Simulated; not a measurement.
CH4ClFSSi (`CS[SiH](F)Cl`). Total charge 0; spin multiplicity 1.

Z-matrix (Å, degrees):
```
C
S 1 1.819
H 1 1.089 2 110.7
H 1 1.089 2 106.1 3 118.5
H 1 1.089 2 110.9 3 -123.0
Si 2 2.095 1 100.5 3 59.6
Cl 6 2.044 2 112.0 1 -53.0
F 6 1.592 2 111.7 1 64.6
H 6 1.473 2 108.8 1 -174.9
```

(1) List the harmonic frequencies (cm⁻¹, unscaled) at PBE0-D4/def2-TZVP. (An estimate is asked.)

(2) Is this a minimum?

(3) Give the ideal-gas thermochemistry at 298.15 K and 1 bar (rigid rotor, harmonic oscillator; point group C1, symmetry number 1).

(4) And at 400, 500, 600, 800 and 1000 K?

(5) Rotational constants (cm⁻¹)?

Answers

(1) The calculation gave: 54, 105, 136, 197, 252, 340, 497, 583, 721, 793, 811, 903, 975, 992, 1350, 1468, 1475, 2285, 3075, 3172, 3173.

(2) Yes, all 21 modes are real.

(3) Zero-point energy 139.7 kJ/mol; H(298) − E = 161.3 kJ/mol; entropy 363.2 J/(mol·K), of which translation 169.6, rotation 117.4, vibration 76.1; G(298) − E = 53.0 kJ/mol. Modes under 100 cm⁻¹ are hindered rotations or soft bends, so the harmonic entropy is rough.

(4) 
```
T (K)  H − E (kJ/mol)  S (J/mol/K)  G − E (kJ/mol)
  400           172.8        396.3            14.3
  500           185.6        424.7           -26.8
  600           199.5        450.0           -70.5
  800           229.9        493.6          -165.0
 1000           262.7        530.2          -267.5
```

(5) 0.1076, 0.05835, 0.04809.

Wall times of runs on this molecule (9 atoms): PBE0-D4/def2-TZVP relaxation, 29 s; PBE0-D4/def2-TZVP vibrational analysis, 2.3 min. They ran on 4 threads of Arm Neoverse V1. The hosts were shared, and the program was a development build.
